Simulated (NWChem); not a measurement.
# CH3BO; SMILES of its parts B.[O+]#[C-]

```xyz
6

B      0.0000     0.0000    -1.3256
H     -0.2601    -1.1571    -1.6500
H     -0.8720     0.8038    -1.6500
H      1.1321     0.3533    -1.6500
O      0.0000     0.0000     1.3351
C      0.0000     0.0000     0.1865
```
Atoms are numbered in this order, from 1.

The geometry was optimised at PBE-D3(BJ)/def2-SVP.

Q: List the 4 lowest vertical singlet excitations from PBE/def2-SVPD, TDA (NWChem).

A: 
```
state  energy (eV)  oscillator strength  leading excitation (squared amplitude)
-----  -----------  -------------------  --------------------------------------
S1            5.58                0.000                      HOMO → LUMO (0.50)
S2            5.91                0.012                  HOMO−1 → LUMO+1 (0.45)
S3            5.91                0.012                    HOMO−1 → LUMO (0.45)
S4            7.81                0.052                    HOMO−2 → LUMO (0.88)
```
